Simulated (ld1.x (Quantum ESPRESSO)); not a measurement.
**Cutoff test, gallium (Ga), TM**

```json
{
  "Element": "Ga",
  "Generator": "ld1.x (Quantum ESPRESSO) 7.5",
  "Type": "norm-conserving Troullier–Martins (Kleinman–Bylander form)",
  "Functional": "PBEsol",
  "Relativity": "scalar-relativistic",
  "Frozen core": "[Ar] 3d10",
  "Valence charge": "3",
  "Reference configuration": "4s2 4p0.5 (charge +0.5)",
  "Partial waves": "4p (bound): rc 2.35 bohr; 4d channel at 0.3 Ry: rc 2.30 bohr; 4s (bound): rc 1.80 bohr",
  "Local potential": "the s channel",
  "Core correction": "Bessel-smoothed model core inside 1.05 bohr"
}
```

The pseudo-atom Hamiltonian at the reference potential is diagonalised in spherical Bessel functions j_l(qr) that vanish at 20 bohr, with q² up to the cutoff. All-electron valence levels (Ry): 4p -0.4127, 4s -0.9154.

Question: How do the lowest levels (Ry) of each channel move with the cutoff, and are there ghosts?

Answer:

| cutoff (Ry) | p #1 | p #2 | d #1 | d #2 | s #1 | s #2 | f #1 | Σ f·Δε (mRy) |
| --- | --- | --- | --- | --- | --- | --- | --- | --- |
| 8 | -0.4087 | -0.0657 | -0.0866 | 0.0062 | -0.8866 | -0.1381 | 0.0314 | 59.7 |
| 12 | -0.4116 | -0.0662 | -2.5574 | -0.0350 | -0.9090 | -0.1412 | 0.0314 | 13.5 |
| 18 | -0.4126 | -0.0664 | -27.1865 | -0.0448 | -0.9110 | -0.1416 | 0.0314 | 9.0 |
| 25 | -0.4127 | -0.0664 | -45.8960 | -0.0457 | -0.9124 | -0.1417 | 0.0314 | 6.0 |
| 35 | -0.4127 | -0.0664 | -54.2623 | -0.0459 | -0.9150 | -0.1420 | 0.0314 | 0.9 |
| 45 | -0.4127 | -0.0664 | -54.5612 | -0.0459 | -0.9153 | -0.1421 | 0.0314 | 0.3 |
| 400 | -0.4127 | -0.0664 | -54.6078 | -0.0459 | -0.9154 | -0.1421 | 0.0314 | 0.0 |

Result: ghost state, extra bound levels that the all-electron valence spectrum of the same l lacks: d at -743.0 eV (a true bound ghost makes a file unfit for plane-wave use); 10 mRy is reached at 15 Ry and 1 mRy at 35 Ry.

The calculation behind this took 1.4 s of wall time on one thread (processor not recorded).
